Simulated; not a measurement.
Species: Ne II. Configuration: [He] 2s2 2p3 3s2 (not the ground configuration). All-electron calculation, scalar-relativistic Kohn-Sham, PBE, spin-unpolarised, spherical densities, finite nucleus; Fermi nuclear charge, rms radius 3.0055 fm. Program: a radial shooting solver on a logarithmic mesh with Libxc functionals.

Local quantities along the radius. ELF = 1/(1 + alpha^2) is the electron localisation function; alpha = (tau - tau_W)/tau_unif compares the Pauli kinetic energy density with that of the uniform gas. tau is taken from the large components.

| r (bohr) | ELF | alpha |
|---|---|---|
| 0.005014 | 1.000 | 0.003830 |
| 0.006374 | 1.000 | 0.003951 |
| 0.008168 | 1.000 | 0.004129 |
| 0.01038 | 1.000 | 0.004372 |
| 0.01331 | 1.000 | 0.004725 |
| 0.01692 | 1.000 | 0.005211 |
| 0.0215 | 1.000 | 0.005911 |
| 0.02756 | 1.000 | 0.006995 |
| 0.03503 | 1.000 | 0.008631 |
| 0.04453 | 1.000 | 0.01131 |
| 0.05707 | 1.000 | 0.01621 |
| 0.07255 | 0.999 | 0.02537 |
| 0.09297 | 0.998 | 0.04597 |
| 0.1182 | 0.991 | 0.09547 |
| 0.1502 | 0.947 | 0.2359 |
| 0.1925 | 0.671 | 0.7003 |
| 0.2448 | 0.220 | 1.882 |
| 0.3111 | 0.118 | 2.731 |
| 0.3987 | 0.301 | 1.524 |
| 0.5069 | 0.685 | 0.6779 |
| 0.6495 | 0.843 | 0.4308 |
| 0.8257 | 0.837 | 0.4409 |
| 1.05 | 0.613 | 0.7941 |
| 1.345 | 0.127 | 2.625 |
| 1.71 | 0.070 | 3.651 |
| 2.191 | 0.606 | 0.8067 |
| 2.786 | 0.987 | 0.1135 |
| 3.541 | 1.000 | 0.01741 |
| 4.538 | 1.000 | 0.002695 |
| 5.769 | 1.000 | 0.0004226 |
| 7.334 | 1.000 | 0.00005950 |

On this mesh the ELF has minima near r = 0.31, 1.5 bohr, which separate the shells, and maxima near 0.73 (0.86).

The calculation behind this needed 0.07 s (wall time) on one thread (processor not recorded).
